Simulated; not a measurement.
Results of a calculation; reference values are marked as such.
Charge is removed step by step from the 7s down level of the protactinium ion Pa+, starting from [Rn] 5f2 7s(up 1, down 1). Code: a radial shooting solver on a logarithmic mesh with Libxc functionals. Model: scalar-relativistic Kohn-Sham, r2SCAN, spin-polarised, spherical densities, finite nucleus; open shells are filled with parallel spins first (spin-orbit coupling, left out, can overturn this in heavy ions); meta-GGA in the generalised Kohn-Sham scheme; Fermi nuclear charge, rms radius 5.6995 fm.

removed (e)  E - E(0) (eV)  eigenvalue (eV)
0                    0.000           -9.606
0.25                 2.545          -10.752
0.5                  5.368          -11.826
0.75                 8.443          -12.763

The mean slope of the eigenvalue, de/dn, is 4.21 eV per electron.

Run times: 4 timed runs behind this needed 0.32 to 0.36 s of wall time each, on one thread (processor not recorded).
